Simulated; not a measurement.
Species: Tc II. Configuration: [Ar] 3d10 4s2 4p5 4d5 5s2 (not the ground configuration). All-electron calculation, scalar-relativistic Kohn-Sham, SCAN, spin-polarised, spherical densities, finite nucleus; open shells are filled with parallel spins first (spin-orbit coupling, left out, can overturn this in heavy ions); meta-GGA in the generalised Kohn-Sham scheme; Fermi nuclear charge, rms radius 4.4112 fm. Program: a radial shooting solver on a logarithmic mesh with Libxc functionals.

Local quantities along the radius. ELF = 1/(1 + alpha^2) is the electron localisation function; alpha = (tau - tau_W)/tau_unif compares the Pauli kinetic energy density with that of the uniform gas (summed over spins); s = |grad rho|/(2 (3 pi^2)^(1/3) rho^(4/3)) is the reduced gradient. tau is taken from the large components.

r (bohr),ELF,alpha,s
0.002086,1.000,0.02219,0.5530
0.002782,0.999,0.02342,0.5184
0.003711,0.999,0.02566,0.4976
0.004949,0.999,0.02943,0.4890
0.006654,0.999,0.03594,0.4924
0.008874,0.998,0.04699,0.5084
0.01184,0.995,0.06739,0.5388
0.01579,0.988,0.1086,0.5864
0.02123,0.960,0.2054,0.6540
0.02831,0.839,0.4383,0.7232
0.03776,0.520,0.9617,0.7243
0.05036,0.310,1.491,0.5361
0.06771,0.436,1.137,0.3085
0.0903,0.706,0.6458,0.3149
0.1204,0.759,0.5638,0.4572
0.1606,0.491,1.019,0.5706
0.216,0.294,1.548,0.3422
0.2881,0.604,0.8095,0.2194
0.3842,0.778,0.5342,0.4155
0.5124,0.583,0.8461,0.7239
0.689,0.189,2.074,0.6304
0.9189,0.578,0.8553,0.3102
1.226,0.741,0.5911,0.5543
1.635,0.500,0.9991,0.8556
2.198,0.314,1.479,0.9605
2.931,0.477,1.048,1.165
3.91,0.691,0.6691,2.039
5.214,0.768,0.5493,4.641
7.011,0.589,0.8352,14.54
9.35,0.213,1.922,63.91

On this mesh the ELF has minima near r = 0.050, 0.22, 0.69, 2.2 bohr, which separate the shells, and maxima near 0.10 (0.77), 0.38 (0.78), 1.2 (0.74), 5.2 (0.77).

The run behind this needed 1.3 s (wall time) on one thread of Arm Neoverse N1. The host was shared, so the time is rough.
